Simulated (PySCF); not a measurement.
Highest harmonic wavenumber (cm⁻¹) of eight boron compounds: PBE-D3(BJ) beside B3LYP-D3(BJ), computed with PySCF for isolated molecules in the bases named; differences from unrounded values. The eight are the first of their class met in an unordered collection, after screening for sound electronic states; none was chosen by its value. Each level has its own optimised geometry.

| molecule | basis | B3LYP-D3(BJ) |
|---|---|---|
| C4H10BN, SMILES CC1CB(N)C1 | def2-SVP | 3678 |
| C5H9B, SMILES C#CB(C)CC | def2-SVP | 3459 |
| C₄H₇BO, SMILES B(CC#C)(O)C | def2-SVP | 3708 |
| C4H6BF, SMILES C(=CB(F)C)=C | def2-SVP | 3213 |
| C2H6BFO2, SMILES F[C@H](C)B(O)O | def2-SVP | 3886 |
| C4H8BF, SMILES CB(/C=C\F)C | def2-SVP | 3171 |
| C₃H₆BFO, SMILES FCB1CCO1 | def2-SVP | 3139 |
| C3H7BO2, SMILES C[C@@H]1COB1O | def2-SVP | 3880 |

### Question
Estimate the PBE-D3(BJ) values and say how PBE-D3(BJ) differs from B3LYP-D3(BJ) over the set. (An estimate is asked for; the answer gives what the named calculation found.)

### Answer

```tsv
molecule	PBE-D3(BJ)	difference
C4H10BN, SMILES CC1CB(N)C1	3604	-74
C5H9B, SMILES C#CB(C)CC	3392	-66
C₄H₇BO, SMILES B(CC#C)(O)C	3528	-180
C4H6BF, SMILES C(=CB(F)C)=C	3152	-61
C2H6BFO2, SMILES F[C@H](C)B(O)O	3777	-108
C4H8BF, SMILES CB(/C=C\F)C	3094	-77
C₃H₆BFO, SMILES FCB1CCO1	3086	-53
C3H7BO2, SMILES C[C@@H]1COB1O	3775	-105
```
PBE-D3(BJ) lies below B3LYP-D3(BJ) in 8 and above it in 0 of the eight; the mean signed difference is -90 and the largest -180 cm⁻¹.
